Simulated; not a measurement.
Values are calculated unless marked as measured or tabulated.
The erbium ion Er3+, 65 electrons, occupied as [Kr] 4d10 4f13 5s2 5p4 (not the ground configuration).

Level of theory: scalar-relativistic Kohn-Sham, Wu-Cohen GGA, spin-polarised, spherical densities, point nucleus; open shells are filled with parallel spins first (spin-orbit coupling, left out, can overturn this in heavy ions) (a radial shooting solver on a logarithmic mesh with Libxc functionals).

Energy parts (hartree):
total: -13082.1076
kinetic: 14184.7626
electron-nucleus: -32050.0601
Hartree: 5059.2783
exchange-correlation: -276.0885

Orbitals (lengths in bohr, moments of r in powers of bohr; r(90%) holds 90 % of the orbital's charge):
orbital  occ.  eigenvalue (hartree)  r(90%)      <r^2>
1s up       1             -2109.351  0.0369  0.0005679
1s down     1             -2109.346  0.0369  0.0005679
2s up       1             -355.1243   0.134   0.008834
2s down     1             -355.1211   0.134   0.008834
2p up       3             -314.2272   0.125   0.007186
2p down     3             -314.2225   0.125   0.007186
3s up       1             -80.23907   0.330    0.05803
3s down     1             -80.22199   0.330    0.05802
3p up       3             -67.79892   0.336    0.05842
3p down     3             -67.78136   0.336    0.05841
3d up       5             -52.22352   0.317    0.04873
3d down     5             -52.20914   0.317    0.04871
4s up       1             -16.55787   0.731     0.2925
4s down     1             -16.52110   0.731     0.2924
4p up       3             -12.47429   0.787     0.3323
4p down     3             -12.43731   0.786     0.3321
4d up       5              -7.00657   0.884     0.4000
4d down     5              -6.96758   0.882     0.3990
5s up       1              -2.95489    1.80      1.749
5s down     1              -2.87612    1.80      1.750
5p up       3              -2.00624    2.13      2.399
5p down     1              -1.92798    2.14      2.428
4f up       7              -1.08147    1.47     0.9319
4f down     6              -1.03001    1.45     0.9204
5d up       0              -0.92057    3.18      5.093
6s up       0              -0.86806    4.23      9.887
5d down     0              -0.86328    3.31      5.456
6s down     0              -0.84254    4.31      10.25
6p up       0              -0.65174    5.05      14.11
6p down     0              -0.63493    5.15      14.65

The highest occupied level is 4f down at -28.028 eV. The density falls to 0.001 e/bohr^3 at r = 3.20 bohr.

Time and hardware: the run behind this took 0.43 s on one thread (processor not recorded).
